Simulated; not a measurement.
Species: Sc+. Configuration: [Ar] 3d1 4s1. Method: Dirac Kohn-Sham, LDA (Slater exchange, Perdew-Wang correlation), spin-unpolarised, spherical densities, point nucleus; open shells fill j = l - 1/2 first; computed with a radial shooting solver on a logarithmic mesh with Libxc functionals.

Normalised radial functions P(r) = r R(r) (large component), r in bohr:

| r | 3s1/2 | 3p1/2 | 3p3/2 |
|---|---|---|---|
| 0.004072 | 0.0779 | 0.0020 | 0.0016 |
| 0.004666 | 0.0880 | 0.0026 | 0.0021 |
| 0.005303 | 0.0984 | 0.0032 | 0.0027 |
| 0.006075 | 0.1107 | 0.0041 | 0.0035 |
| 0.00696 | 0.1242 | 0.0053 | 0.0046 |
| 0.007911 | 0.1381 | 0.0067 | 0.0059 |
| 0.009063 | 0.1540 | 0.0085 | 0.0076 |
| 0.01038 | 0.1710 | 0.0109 | 0.0099 |
| 0.0119 | 0.1891 | 0.0140 | 0.0127 |
| 0.01352 | 0.2068 | 0.0176 | 0.0162 |
| 0.01549 | 0.2261 | 0.0224 | 0.0208 |
| 0.01775 | 0.2455 | 0.0285 | 0.0266 |
| 0.02017 | 0.2631 | 0.0356 | 0.0335 |
| 0.02311 | 0.2804 | 0.0450 | 0.0427 |
| 0.02648 | 0.2953 | 0.0567 | 0.0540 |
| 0.03033 | 0.3064 | 0.0711 | 0.0681 |
| 0.03448 | 0.3119 | 0.0876 | 0.0842 |
| 0.0395 | 0.3109 | 0.1087 | 0.1049 |
| 0.04525 | 0.3009 | 0.1339 | 0.1297 |
| 0.05143 | 0.2813 | 0.1618 | 0.1572 |
| 0.05892 | 0.2478 | 0.1960 | 0.1910 |
| 0.06751 | 0.1996 | 0.2349 | 0.2296 |
| 0.07734 | 0.1355 | 0.2780 | 0.2725 |
| 0.0879 | 0.0606 | 0.3215 | 0.3159 |
| 0.1007 | -0.0331 | 0.3692 | 0.3637 |
| 0.1154 | -0.1384 | 0.4159 | 0.4107 |
| 0.1311 | -0.2431 | 0.4555 | 0.4509 |
| 0.1502 | -0.3526 | 0.4886 | 0.4849 |
| 0.1721 | -0.4503 | 0.5069 | 0.5045 |
| 0.1972 | -0.5237 | 0.5041 | 0.5034 |
| 0.2241 | -0.5590 | 0.4766 | 0.4778 |
| 0.2568 | -0.5490 | 0.4157 | 0.4191 |
| 0.2942 | -0.4808 | 0.3184 | 0.3242 |
| 0.3344 | -0.3598 | 0.1929 | 0.2008 |
| 0.3831 | -0.1739 | 0.0266 | 0.0365 |
| 0.4389 | 0.0594 | -0.1661 | -0.1547 |
| 0.5028 | 0.3195 | -0.3722 | -0.3600 |
| 0.5715 | 0.5639 | -0.5633 | -0.5513 |
| 0.6547 | 0.7943 | -0.7450 | -0.7342 |
| 0.7501 | 0.9662 | -0.8863 | -0.8776 |
| 0.8526 | 1.0557 | -0.9686 | -0.9625 |
| 0.9768 | 1.0657 | -0.9942 | -0.9911 |
| 1.119 | 0.9940 | -0.9564 | -0.9564 |
| 1.282 | 0.8594 | -0.8644 | -0.8671 |
| 1.457 | 0.6995 | -0.7427 | -0.7472 |
| 1.669 | 0.5213 | -0.5943 | -0.5999 |
| 1.913 | 0.3579 | -0.4449 | -0.4507 |
| 2.174 | 0.2318 | -0.3175 | -0.3228 |
| 2.491 | 0.1332 | -0.2059 | -0.2103 |
| 2.853 | 0.0689 | -0.1227 | -0.1259 |
| 3.269 | 0.0317 | -0.0665 | -0.0686 |
| 3.715 | 0.0135 | -0.0339 | -0.0351 |
| 4.257 | 0.0047 | -0.0147 | -0.0153 |
| 4.877 | 0.0014 | -0.0055 | -0.0058 |
| 5.543 | 0.0004 | -0.0019 | -0.0020 |
| 6.35 | 0.0001 | -0.0005 | -0.0006 |
| 7.275 | 0.0000 | -0.0001 | -0.0001 |
| 8.335 | 0.0000 | 0.0000 | 0.0000 |
| 9.473 | 0.0000 | 0.0000 | 0.0000 |
| 10.85 | 0.0000 | 0.0000 | 0.0000 |

3s1/2: eigenvalue -61.778 eV, 2 radial nodes at r = 0.0962, 0.425 bohr, <r> = 1.08 bohr, 90 % of the charge inside 1.62 bohr. 3p1/2: eigenvalue -40.970 eV, 1 radial node at r = 0.391 bohr, <r> = 1.16 bohr, 90 % of the charge inside 1.80 bohr. 3p3/2: eigenvalue -40.453 eV, 1 radial node at r = 0.394 bohr, <r> = 1.17 bohr, 90 % of the charge inside 1.81 bohr.

Timing: the run behind this took 0.09 s of wall time on one thread (processor not recorded).
